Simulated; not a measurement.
Species: Ge2O4 started as a ring with one electron added (charge -1, multiplicity 2), formula Ge₂O₄.

Q: How many basis functions does frozen-core CCSD(T)/def2-TZVPP // B3LYP-D3(BJ)/def2-SVP use, how many core orbitals are frozen, and how many electrons are correlated?

A: 220 basis functions and 22 frozen orbitals, which leaves 53 correlated electrons (filled d shells below the valence shell are correlated). Core time is of the order of hours.
